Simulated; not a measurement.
Values are calculated unless marked as measured or tabulated.
All-electron atom: Bh3+ in [Rn] 5f14 6d4.

Level of theory: Dirac Kohn-Sham, Slater X-alpha with alpha = 0.667, spin-unpolarised, spherical densities, point nucleus; open shells fill j = l - 1/2 first (a radial shooting solver on a logarithmic mesh with Libxc functionals).

Energy parts (hartree):
total: -41851.6980
kinetic: 57821.1566
electron-nucleus: -114101.2217
Hartree: 15037.9292
exchange: -609.5621

Orbitals (lengths in bohr, moments of r in powers of bohr):
orbital,occ.,eigenvalue (hartree),<1/r>,small-component weight
1s1/2,2,-6249.884,169.6,1.85e-01
2s1/2,2,-1242.896,44.57,4.51e-02
2p1/2,2,-1202.808,44.27,4.52e-02
2p3/2,4,-893.6978,27.21,3.52e-02
3s1/2,2,-328.9463,15.73,1.57e-02
3p1/2,2,-311.0323,15.56,1.57e-02
3p3/2,4,-237.0476,11.01,1.27e-02
3d3/2,4,-211.0253,10.92,1.26e-02
3d5/2,6,-197.7209,10.18,1.20e-02
4s1/2,2,-91.89862,6.701,6.04e-03
4p1/2,2,-83.55660,6.564,5.93e-03
4p3/2,4,-62.86524,5.009,4.78e-03
4d3/2,4,-50.40316,4.843,4.56e-03
4d5/2,6,-46.92065,4.581,4.31e-03
4f5/2,6,-30.50440,4.361,3.96e-03
4f7/2,8,-29.50030,4.263,3.86e-03
5s1/2,2,-23.27501,3.076,2.22e-03
5p1/2,2,-19.70663,2.953,2.10e-03
5p3/2,4,-13.98543,2.347,1.64e-03
5d3/2,4,-8.94578,2.136,1.41e-03
5d5/2,6,-8.12182,2.027,1.31e-03
6s1/2,2,-4.55192,1.314,5.93e-04
6p1/2,2,-3.38477,1.190,4.99e-04
6p3/2,4,-2.35506,0.9336,3.36e-04
5f5/2,6,-2.34966,1.595,8.56e-04
5f7/2,8,-2.19937,1.551,8.17e-04
6d3/2,4,-1.11802,0.6803,1.78e-04
6d5/2,0,-1.04188,0.6393,1.57e-04

The highest occupied level is 6d3/2 at -30.423 eV. Summed over all electrons, <r^2> = 52.26 bohr^2, which gives a Langevin (diamagnetic) susceptibility term of -41.4 x 10^-6 cm^3/mol. For comparison, the ionisation energy in NIST's Atomic Spectra Database is 37.3 eV (semi-empirical). In exact Kohn-Sham theory the highest level is minus the ionisation energy, but local and semilocal functionals leave it too shallow, through self-interaction and a potential that decays too fast; potentials with the right tail come closer.

Beside tabulated values, note that spin-unpolarised runs miss the spin-polarisation part of the exchange energy of open shells.

The calculation behind this needed 0.18 s on one thread (processor not recorded).
